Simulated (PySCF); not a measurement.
Cost against size for one kind of job: PySCF 2.14.0, density-fitted response routines, GIAO PBE0/pcSseg-1 NMR shielding, non-relativistic, gas phase; work: shieldings, ring-centre shieldings, charges and field gradients. Hardware: Arm Neoverse N1, one thread, on a shared host. The host was shared with other jobs, so the times are rough. Peak memory is the resident size of the whole Python process, interpreter and libraries included.

```json
{"species (SMILES)": "FC[C@@H]1C[C@@H]2C=C[C@H]12", "atoms": "17", "electrons": "60", "basis functions": "181", "SCF cycles": "13", "wall time": "?", "peak memory": "?"}
{"species (SMILES)": "C=C(C)C1=C(CF)C1", "atoms": "17", "electrons": "60", "basis functions": "181", "SCF cycles": "14", "wall time": "51 s", "peak memory": "0.81 GiB"}
{"species (SMILES)": "[SiH3]N[C@H]1C=COCC1", "atoms": "19", "electrons": "70", "basis functions": "198", "SCF cycles": "14", "wall time": "?", "peak memory": "?"}
{"species (SMILES)": "NC(=O)[C@H]1CC[SiH2]C1", "atoms": "19", "electrons": "70", "basis functions": "198", "SCF cycles": "14", "wall time": "68 s", "peak memory": "0.88 GiB"}
{"species (SMILES)": "C=CO[Si@@H]1CCCN1", "atoms": "19", "electrons": "70", "basis functions": "198", "SCF cycles": "14", "wall time": "?", "peak memory": "?"}
{"species (SMILES)": "[SiH3]NCCC1=CCO1", "atoms": "19", "electrons": "70", "basis functions": "198", "SCF cycles": "14", "wall time": "61 s", "peak memory": "0.91 GiB"}
{"species (SMILES)": "[H]/N=C/[C@@H]1CC[N@+]1([BH3-])C", "atoms": "21", "electrons": "62", "basis functions": "201", "SCF cycles": "14", "wall time": "66 s", "peak memory": "0.90 GiB"}
{"species (SMILES)": "N#C[C@@H]1CCN[SiH2]/C1=C/F", "atoms": "19", "electrons": "82", "basis functions": "222", "SCF cycles": "14", "wall time": "86 s", "peak memory": "1.1 GiB"}
```

Task: Estimate the withheld figures.

Result: `FC[C@@H]1C[C@@H]2C=C[C@H]12`: 48 s, 0.83 GiB; `[SiH3]N[C@H]1C=COCC1`: 62 s, 0.88 GiB; `C=CO[Si@@H]1CCCN1`: 68 s, 0.88 GiB.

Task: Which species took longest, and how many times the shortest run?

Result: `N#C[C@@H]1CCN[SiH2]/C1=C/F`, at 86 s: about 1.8 times the shortest (48 s).
